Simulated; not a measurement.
**Two structures, one formula**

The two ends of one reaction step of CH$_{6}$O$_{2}$Si, closed shell (PBE0-D4/def2-TZVP).

A:

```
10
angstrom
Si 0.2075 -0.2183 0.8240
H -1.3073 0.1754 -2.7266
C 1.0418 1.0764 0.1454
H -0.6248 0.2026 -2.4207
O 0.7449 -1.1436 2.0405
O -1.2567 -0.7955 0.4003
H 2.0313 1.3484 0.4871
H 0.5949 1.6949 -0.6214
H 0.2141 -1.9091 2.2698
H -1.6456 -0.4311 -0.3983
```

B:

Si1  (0.021, -0.483, 0.708)
H2  (-2.172, -0.035, -2.559)
C3  (0.890, 0.870, -0.187)
H4  (0.385, 1.079, -1.129)
O5  (0.823, -0.727, 2.099)
O6  (-1.211, -1.251, 0.270)
H7  (1.926, 0.584, -0.383)
H8  (0.910, 1.773, 0.427)
H9  (0.467, -1.417, 2.666)
H10  (-2.038, -0.392, -1.913)
(Å)

Program: an electronic-structure code. Basis: def2-TZVPP. Cores are frozen in the correlated methods. B3LYP uses VWN-RPA correlation.

Which structure is lower at CCSD(T), and by how much? (To be estimated.)

By the calculation: B, by 22.52 kcal/mol (electronic energy, against the other). By their contacts, A is a complex of CH₄O₂Si ([CH2][Si]([OH])[OH]) + H₂ and B is a complex of CH₄O₂Si ([CH3][Si]([O])[OH]) + H₂.

All methods give the same order:

| method | E(B) − E(A) (kcal/mol) |
| --- | --- |
| SPW92 | -21.17 |
| PBE-D4 | -23.61 |
| BLYP-D4 | -24.53 |
| r2SCAN-D4 | -22.82 |
| B97M-V | -22.52 |
| PBE0-D4 | -21.83 |
| B3LYP-D4 | -22.91 |
| r2SCAN0-D4 | -21.35 |
| BHLYP-D4 | -21.24 |
| CAM-B3LYP-D4 | -22.63 |
| wB97X-V | -23.10 |
| wB97M-V | -22.15 |
| B2PLYP | -23.97 |
| PBE-QIDH | -22.47 |
| RPA on PBE | -23.40 |
| HF | -19.83 |
| MP2 | -24.34 |
| CCSD | -21.84 |
| CCSD(T) | -22.52 |

The T1 diagnostic stays at or below 0.016.

Labels in which every atom is bracketed show which atoms are joined, not bond orders.

For scale, one of the runs: CCSD(T)/def2-TZVPP, 219 basis functions, launched by `dft run in.yaml --threads 4 --pin off --events-out ev --progress --plain --max-ram 9574MiB`. Hardware: 4 CPU threads of an Arm Neoverse V2, shared host. Wall time 46 s; peak host memory 3.4 GiB.
